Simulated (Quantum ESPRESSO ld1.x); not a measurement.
Input file for ld1.x (Quantum ESPRESSO 7.5):

```
 &input
    atom='Rn',
    iswitch=1,
    rel=2,
    dft='SLA-VWN',
    config='[Hg] 6p3 7s0 5f0 6d0 7p0',
    rel_dist='average',
    verbosity='high',
    lsmall=.true.,
    prefix='ld1',
    max_out_wfc=37,
    file_charge='ld1.rho',
 /
```

Command: `OMP_NUM_THREADS=1 ld1.x < ld1.in > ld1.out`

Output (excerpt):

```
     Program LD1 v.7.5 starts

     --------------------------- All-electron run ----------------------------

     dirac relativistic calculation

     atomic number is 86.00
     dft =SLA-VWN   lsd =0 sic =0 latt =0  beta=0.20 tr2=1.0E-14
     Exchange-correlation= SLA-VWN
                           (   1   2   0   0   0   0   0)
     mesh =2133 r(mesh) =  99.64887 a.u. xmin = -8.00 dx = 0.00800
     1 Ry =  13.60569312 eV, c = 137.03599908

     n l j   nl                  e(Ry)          e(Ha)          e(eV)
     Spin orbit split results
     1 0 0.5 1S 1( 2.00)   -7233.178496086   -3616.589248043 -98412.4069216
     2 0 0.5 2S 1( 2.00)   -1317.833152695    -658.916576348 -17930.0334629
     2 1 0.5 2P 1( 2.00)   -1268.066501881    -634.033250940 -17252.9236841
     2 1 1.5 2P 1( 4.00)   -1066.028290918    -533.014145459 -14504.0537867
     3 0 0.5 3S 1( 2.00)    -324.864751635    -162.432375818  -4420.0101172
     3 1 0.5 3P 1( 2.00)    -302.303134955    -151.151567478  -4113.0436843
     3 1 1.5 3P 1( 4.00)    -256.613476866    -128.306738433  -3491.4042175
     4 0 0.5 4S 1( 2.00)     -79.141563282     -39.570781641  -1076.7758233
     4 1 0.5 4P 1( 2.00)     -69.211887840     -34.605943920   -941.6757064
     4 1 1.5 4P 1( 4.00)     -57.707308591     -28.853654296   -785.1479316
     3 2 1.5 3D 1( 4.00)    -219.980231584    -109.990115792  -2992.9835241
     3 2 2.5 3D 1( 6.00)    -210.411269754    -105.205634877  -2862.7911659
     5 0 0.5 5S 1( 2.00)     -17.086251703      -8.543125852   -232.4702973
     5 1 0.5 5P 1( 2.00)     -13.477672905      -6.738836453   -183.3730816
     5 1 1.5 5P 1( 4.00)     -11.049504255      -5.524752128   -150.3361641
     4 2 1.5 4D 1( 4.00)     -41.638567255     -20.819283627   -566.5215682
     4 2 2.5 4D 1( 6.00)     -39.495727255     -19.747863628   -537.3667447
     6 0 0.5 6S 1( 2.00)      -3.762456098      -1.881228049    -51.1908231
     5 2 1.5 5D 1( 4.00)      -5.878559937      -2.939279968    -79.9818825
     5 2 2.5 5D 1( 6.00)      -5.548190170      -2.774095085    -75.4869728
     4 3 2.5 4F 1( 6.00)     -18.495994822      -9.247997411   -251.6508296
     4 3 3.5 4F 1( 8.00)     -17.978020449      -8.989010224   -244.6034292
     6 1 0.5 6P 1( 1.00)      -2.828259934      -1.414129967    -38.4804367
     6 1 1.5 6P 1( 2.00)      -2.467626496      -1.233813248    -33.5737688
     7 0 0.5 7S 1( 0.00)      -1.348891887      -0.674445944    -18.3526091
     5 3 2.5 5F 1( 0.00)      -1.104232562      -0.552116281    -15.0238494
     5 3 3.5 5F 1( 0.00)      -1.090501431      -0.545250715    -14.8370278
     6 2 1.5 6D 1( 0.00)      -1.383321714      -0.691660857    -18.8210507
     6 2 2.5 6D 1( 0.00)      -1.347491803      -0.673745902    -18.3335600
     7 1 0.5 7P 1( 0.00)      -1.074506721      -0.537253360    -14.6194087
     7 1 1.5 7P 1( 0.00)      -0.982322005      -0.491161002    -13.3651717
     Averaged results
     1 0     1S 1( 2.00)   -7233.178496086   -3616.589248043 -98412.4069216
     2 0     2S 1( 2.00)   -1317.833152695    -658.916576348 -17930.0334629
     2 1     2P 1( 6.00)   -1133.374361239    -566.687180619 -15420.3437525
     3 0     3S 1( 2.00)    -324.864751635    -162.432375818  -4420.0101172
     3 1     3P 1( 6.00)    -271.843362895    -135.921681448  -3698.6173731
     4 0     4S 1( 2.00)     -79.141563282     -39.570781641  -1076.7758233
     4 1     4P 1( 6.00)     -61.542168341     -30.771084170   -837.3238566
     3 2     3D 1(10.00)    -214.238854486    -107.119427243  -2914.8681092
     5 0     5S 1( 2.00)     -17.086251703      -8.543125852   -232.4702973
     5 1     5P 1( 6.00)     -11.858893805      -5.929446903   -161.3484699
     4 2     4D 1(10.00)     -40.352863255     -20.176431627   -549.0286741
     6 0     6S 1( 2.00)      -3.762456098      -1.881228049    -51.1908231
     5 2     5D 1(10.00)      -5.680338077      -2.840169038    -77.2849367
     4 3     4F 1(14.00)     -18.200009466      -9.100004733   -247.6237436
     6 1     6P 1( 3.00)      -2.587837642      -1.293918821    -35.2093248
     7 0     7S 1( 0.00)      -1.348891887      -0.674445944    -18.3526091
     5 3     5F 1( 0.00)      -1.096386201      -0.548193101    -14.9170942
     6 2     6D 1( 0.00)      -1.361823767      -0.680911884    -18.5285563
     7 1     7P 1( 0.00)      -1.013050243      -0.506525122    -13.7832507

     final scf error:  7.5E-15 reached in  27 iterations

     Etot =  -47213.451354 Ry,  -23606.725677 Ha, -642371.730401 eV

     Ekin =   56031.197792 Ry,   28015.598896 Ha,  762343.282478 eV
     Encl = -120216.970294 Ry,  -60108.485147 Ha,-1635635.205993 eV
     Eh   =   17794.251439 Ry,    8897.125720 Ha,  242103.124438 eV
     Exc  =    -821.930292 Ry,    -410.965146 Ha,  -11182.931324 eV

     normalization and overlap integrals

     s(1S/1S) =  1.000000  <r> =   0.0150  <r2> =    0.0003  r(max) =   0.0091
     LC norm =  0.89095624 + SC norm =  0.10904376 =  1.00000000
     s(2S/2S) =  1.000000  <r> =   0.0625  <r2> =    0.0047  r(max) =   0.0536
     LC norm =  0.97463858 + SC norm =  0.02536142 =  1.00000000
     s(2P/2P) =  1.000000  <r> =   0.0510  <r2> =    0.0033  r(max) =   0.0395
     LC norm =  0.97453086 + SC norm =  0.02546914 =  1.00000000
     s(2P/2P) =  1.000000  <r> =   0.0605  <r2> =    0.0045  r(max) =   0.0472
     LC norm =  0.97792955 + SC norm =  0.02207045 =  1.00000000
     s(3S/3S) =  1.000000  <r> =   0.1626  <r2> =    0.0304  r(max) =   0.1516
     LC norm =  0.99139756 + SC norm =  0.00860244 =  1.00000000
     s(3P/3P) =  1.000000  <r> =   0.1533  <r2> =    0.0275  r(max) =   0.1400
     LC norm =  0.99144497 + SC norm =  0.00855503 =  1.00000000
     s(3P/3P) =  1.000000  <r> =   0.1704  <r2> =    0.0337  r(max) =   0.1566
     LC norm =  0.99244120 + SC norm =  0.00755880 =  1.00000000
     s(4S/4S) =  1.000000  <r> =   0.3566  <r2> =    0.1437  r(max) =   0.3374
     LC norm =  0.99696750 + SC norm =  0.00303250 =  1.00000000
     s(4P/4P) =  1.000000  <r> =   0.3564  <r2> =    0.1447  r(max) =   0.3348
     LC norm =  0.99706480 + SC norm =  0.00293520 =  1.00000000
     s(4P/4P) =  1.000000  <r> =   0.3919  <r2> =    0.1745  r(max) =   0.3685
     LC norm =  0.99745348 + SC norm =  0.00254652 =  1.00000000
     s(3D/3D) =  1.000000  <r> =   0.1475  <r2> =    0.0255  r(max) =   0.1212
     LC norm =  0.99254617 + SC norm =  0.00745383 =  1.00000000
     s(3D/3D) =  1.000000  <r> =   0.1527  <r2> =    0.0272  r(max) =   0.1261
     LC norm =  0.99280513 + SC norm =  0.00719487 =  1.00000000
     s(5S/5S) =  1.000000  <r> =   0.7686  <r2> =    0.6612  r(max) =   0.7216
     LC norm =  0.99910985 + SC norm =  0.00089015 =  1.00000000
     s(5P/5P) =  1.000000  <r> =   0.8101  <r2> =    0.7383  r(max) =   0.7450
     LC norm =  0.99919961 + SC norm =  0.00080039 =  1.00000000
     s(5P/5P) =  1.000000  <r> =   0.8946  <r2> =    0.9001  r(max) =   0.8201
     LC norm =  0.99932597 + SC norm =  0.00067403 =  1.00000000
     s(4D/4D) =  1.000000  <r> =   0.3926  <r2> =    0.1779  r(max) =   0.3569
     LC norm =  0.99765562 + SC norm =  0.00234438 =  1.00000000
     s(4D/4D) =  1.000000  <r> =   0.4036  <r2> =    0.1878  r(max) =   0.3656
     LC norm =  0.99775282 + SC norm =  0.00224718 =  1.00000000
     s(6S/6S) =  1.000000  <r> =   1.7744  <r2> =    3.5125  r(max) =   1.6187
     LC norm =  0.99980959 + SC norm =  0.00019041 =  1.00000000
     s(5D/5D) =  1.000000  <r> =   1.0517  <r2> =    1.2636  r(max) =   0.9173
     LC norm =  0.99951208 + SC norm =  0.00048792 =  1.00000000
     s(5D/5D) =  1.000000  <r> =   1.0853  <r2> =    1.3461  r(max) =   0.9471
     LC norm =  0.99953954 + SC norm =  0.00046046 =  1.00000000
     s(4F/4F) =  1.000000  <r> =   0.4044  <r2> =    0.1937  r(max) =   0.3191
     LC norm =  0.99810221 + SC norm =  0.00189779 =  1.00000000
     s(4F/4F) =  1.000000  <r> =   0.4102  <r2> =    0.1992  r(max) =   0.3216
     LC norm =  0.99814155 + SC norm =  0.00185845 =  1.00000000
     s(6P/6P) =  1.000000  <r> =   2.0063  <r2> =    4.5057  r(max) =   1.7962
     LC norm =  0.99985181 + SC norm =  0.00014819 =  1.00000000
     s(6P/6P) =  1.000000  <r> =   2.2187  <r2> =    5.5005  r(max) =   1.9930
     LC norm =  0.99987734 + SC norm =  0.00012266 =  1.00000000
     s(7S/7S) =  1.000000  <r> =   3.7660  <r2> =   15.7458  r(max) =   3.5739
     LC norm =  0.99994713 + SC norm =  0.00005287 =  1.00000000
     s(5F/5F) =  1.000000  <r> =   2.3892  <r2> =    6.9346  r(max) =   1.7677
     LC norm =  0.99989941 + SC norm =  0.00010059 =  1.00000000
     s(5F/5F) =  1.000000  <r> =   2.4319  <r2> =    7.1701  r(max) =   1.8106
     LC norm =  0.99990362 + SC norm =  0.00009638 =  1.00000000
     s(6D/6D) =  1.000000  <r> =   3.0200  <r2> =   10.2359  r(max) =   2.6796
     LC norm =  0.99993208 + SC norm =  0.00006792 =  1.00000000
     s(6D/6D) =  1.000000  <r> =   3.0934  <r2> =   10.7337  r(max) =   2.7667
     LC norm =  0.99993449 + SC norm =  0.00006551 =  1.00000000
     s(7P/7P) =  1.000000  <r> =   4.3047  <r2> =   20.6386  r(max) =   4.0945
     LC norm =  0.99995726 + SC norm =  0.00004274 =  1.00000000
     s(7P/7P) =  1.000000  <r> =   4.6508  <r2> =   24.0931  r(max) =   4.4356
     LC norm =  0.99996218 + SC norm =  0.00003782 =  1.00000000

     LC charge = 82.37163252 + SC charge =  0.62836748 = 83.00000000

     ------------------------ End of All-electron run ------------------------
```

Run on one thread of a shared host, so times are rough (Intel(R) Xeon(R) Processor @ 2.60GHz): 0.92 s of CPU time, 0.96 s wall, 27 iterations on 2133 mesh points.
